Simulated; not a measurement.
Reactions of `CCCNC`.

Isolated molecules relaxed with PBE0-D4/def2-TZVP; ΔE leaves out vibrations. CCSD(T)/CBS adds triple-zeta CCSD(T) − MP2 to the extrapolated MP2 energy (def2 sets, frozen cores). This one scheme is used for every species, atoms too. DFT in def2-TZVPP. Open shells (•) are unrestricted, without spin–orbit coupling. Spin–orbit coupling would lower the free atoms: a little for C. Bonds to Ge, Mg, Se, Ti are less sure, by a few kJ/mol each and by 10 to 20 or more in all where they break to atoms, as the def2 sets lack core-valence functions. Scalar relativity is left out up to krypton. One conformer a species, not always the lowest.

```tsv
reaction	B2PLYP (eV)	CCSD(T)/CBS(def2) (eV)
`CCCNC` + `C[O][MgH]` → `C[CH2][Mg][O]C` + `CNC`	-0.07	-0.06
`CCCNC` + `COC(=O)O` → `CCCOC(=O)OC` + CH₃NH₂	0.07	0.09
`CCCNC` → `[CH2]` (triplet) + `CCCN`	4.12	4.21
`CCCNC` → `CCC(C)N`	-0.38	-0.43
`CCCNC` + H₂ → `CCNC` + CH₄	-0.82	-0.73
`CCCNC` + `[AlH2][BH][GeH3]` → `[CH3][GeH2][BH][AlH2]` + `CCNC`	-0.34	-0.33
`CCCNC` → `[CH2]` (triplet) + `CCNC`	4.36	4.49
`CCCNC` → 4 C• + 11 H• + N•	62.78	63.31
`CCCNC` + `[OH][Ti]([F])([Cl])[SeH]` → `C[O][Ti]([F])([Cl])[SeH]` + `CCCN`	-0.03	0.03
```

Largest T1 diagnostic: 0.023, for `[OH][Ti]([F])([Cl])[SeH]`.

Wall-clock times of runs on species here: PBE0-D4/def2-TZVP vibrational analysis (12 runs), 0.15 s to 4 min each. They ran on 2 to 4 threads of various AMD EPYC, Arm Neoverse and Intel Xeon processors (where recorded). Some shared hosts; development build.
